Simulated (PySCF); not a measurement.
Members of one family of related compounds. Method: PySCF, TDDFT PBE0/def2-SVPD, vertical, gas phase, core orbitals frozen in the response. Geometries: GFN2-xTB; one conformer of each isolated species. Triplets are in the Tamm–Dancoff approximation.

Problem. Rank by computed lowest singlet excitation energy, lowest first.
A. `F[C@@H](C[SiH3])[C@@H]1O[C@@H]1F`
B. `CC(=O)[C@@H](F)[C@@H]1O[C@H]1F`
C. `C=C[C@@H](F)[C@@H]1O[C@@H]1F`
D. `O1[C@@H]([C@H](F)C=O)[C@@H]1F`

Solution. D (4.19 eV), B (4.43 eV), C (7.39 eV), A (8.10 eV).

```csv
SMILES,S1 (eV),HOMO (eV),T1 (eV),gap (eV),f (S1),S1 mainly
O=C[C@@H](F)[C@@H]1O[C@H]1F,4.19,-8.40,3.55,6.52,0.000,H→L (97%)
CC(=O)[C@@H](F)[C@@H]1O[C@H]1F,4.43,-8.03,3.84,6.69,0.000,H→L (98%)
C=C[C@@H](F)[C@@H]1O[C@@H]1F,7.39,-8.03,4.48,7.85,0.300,H→L (64%)
F[C@@H](C[SiH3])[C@@H]1O[C@@H]1F,8.10,-8.72,7.63,9.17,0.024,H→L (96%)
```

H and L stand for HOMO and LUMO.

- `O=C[C@@H](F)[C@@H]1O[C@H]1F`: S1 has the pattern of n→π* at C=O.
- `CC(=O)[C@@H](F)[C@@H]1O[C@H]1F`: S1 has the pattern of n→π* at C=O.
- `C=C[C@@H](F)[C@@H]1O[C@@H]1F`: Löwdin shares by element: HOMO carbon 78% or more, oxygen 4% (atoms not listed hold the other 18%); LUMO carbon 74% or more, hydrogen 6% or more (atoms not listed hold the other 20%).
- `F[C@@H](C[SiH3])[C@@H]1O[C@@H]1F`: Löwdin shares by element: HOMO carbon 35% or more, silicon 15%, oxygen 13% (atoms not listed hold the other 37%); LUMO silicon 34%, hydrogen 17% or more, carbon 12% or more (atoms not listed hold the other 38%).

Without π bonds the low states are Rydberg-like; a valence basis with one diffuse set may place them up to an eV too high.

Timing: 4 timed runs behind this (TDDFT PBE0/def2-SVPD; inputs of 12 to 16 atoms) took 44 s to 1.7 min of wall time each, on one thread of Arm Neoverse N1 or Arm Neoverse V2. The hosts were shared with other jobs, which can slow a run.
